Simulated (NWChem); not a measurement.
System: AlAsH6O; SMILES of its parts [AsH3].[OH][AlH2]

NWChem input:

```
start job
memory heap 200 mb stack 900 mb global 1100 mb
geometry units angstroms noautosym nocenter noautoz
  Al    -0.601341     1.606300    -0.079624
  H     -1.247481     1.472814     1.375596
  H     -1.483236     1.656751    -1.400167
  O      1.000210     2.252403    -0.231861
  H      1.499263     2.425609     0.576381
  As    -0.081589    -1.132992    -0.371818
  H      0.790443    -1.925977     0.592707
  H      0.609593    -1.628209    -1.633259
  H     -1.218563    -2.144355    -0.412071
end
basis spherical
  * library 6-31g*
end
dft
  xc hfexch
  iterations 150
end
property
  shielding
  efieldgrad
end
task dft property
```

Structure relaxed at the B3LYP/6-31G* (spherical d) level.

GIAO values for the isolated, static molecule; σ is the absolute isotropic shielding, δ = σ(reference) − σ with the isolated reference molecule computed at the same levels (1H: tetramethylsilane, 17O: water).

Atoms are numbered as in the input.

Q: Give the results of this calculation. (Hartree-Fock/6-31G* (spherical d), GIAO.) Quantities: σ Al1 (ppm); δ H2 (ppm); δ H3 (ppm); δ O4 (ppm); δ H5 (ppm); σ As6 (ppm); δ H7 (rotor mean) (ppm).

A: 
```
Item                     Result
-----------------------  ------
σ Al1 (ppm)               517.7
δ H2 (ppm)                 4.94
δ H3 (ppm)                 4.88
δ O4 (ppm)                  5.6
δ H5 (ppm)                 0.70
σ As6 (ppm)              1994.8
δ H7 (rotor mean) (ppm)    3.73
```
